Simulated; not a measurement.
Input:

Input:
```yaml
crystal:
  periodic: [false, false, false]
  atoms:
    - {symbol: In, position_ang: [0.22968646, 0.11637452, 0.09396297]}
    - {symbol: F, position_ang: [-0.81330662, 0.94863218, -1.36336726]}
    - {symbol: F, position_ang: [-0.43720853, -1.58222678, 0.85179110]}
basis:
  gaussian:
    orbitals: def2-SVP
hamiltonian:
  xc: {name: PBE0}
magnetization: {spin_polarized: true, initial_magnetization: 1}
```

Which total energy does the run end on?

-389.49126 Eh (PBE0/def2-SVP). The basis has 54 functions.

It need not be the lowest isomer of its formula.
